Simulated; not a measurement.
The numbers below are computed, except where a source is named.
Cf30+, configuration [Xe] 4f14.

Code: a radial shooting solver on a logarithmic mesh with Libxc functionals. Model: Dirac Kohn-Sham, PBE, spin-unpolarised, spherical densities, point nucleus.

Energy parts (eV):
part                       energy
total                  -890645.31
kinetic                1140617.91
electron-nucleus      -2284782.50
Hartree                 267257.64
exchange-correlation    -13738.36

Orbitals (lengths in bohr, moments of r in powers of bohr; <r^-3> diverges for s and p1/2; r(90%) holds 90 % of the orbital's charge):
orbital  occ.  eigenvalue (eV)  r(90%)  <r^-3>
1s1/2       2        -136325.0  0.0231       -
2s1/2       2        -26791.60  0.0813       -
2p1/2       2        -25902.17  0.0700       -
2p3/2       4        -20627.74  0.0847   44580
3s1/2       2        -7526.752   0.197       -
3p1/2       2        -7126.061   0.189       -
3p3/2       4        -5887.235   0.217   11400
3d3/2       4        -5276.113   0.193    2044
3d5/2       6        -5034.473   0.200    1512
4s1/2       2        -2589.347   0.410       -
4p1/2       2        -2405.759   0.411       -
4p3/2       4        -2067.337   0.462    3176
4d3/2       4        -1782.357   0.463   544.9
4d5/2       6        -1721.003   0.478   392.1
4f5/2       6        -1346.752   0.467   102.1
4f7/2       8        -1329.554   0.474   94.86
5s1/2       2        -1170.458   0.777       -
5p1/2       2        -1091.548   0.797       -
5p3/2       4        -987.4130   0.874    1009

The highest occupied level is 5p3/2 at -987.41 eV. Summed over all electrons, <r^2> = 7.099 bohr^2, which gives a Langevin (diamagnetic) susceptibility term of -5.62 x 10^-6 cm^3/mol. For comparison, the ionisation energy in NIST's Atomic Spectra Database is 1010 eV (theoretical). In exact Kohn-Sham theory the highest level is minus the ionisation energy, but local and semilocal functionals leave it too shallow, through self-interaction and a potential that decays too fast; potentials with the right tail come closer.

Cost: the run behind this took 0.14 s of wall time on one thread (processor not recorded).
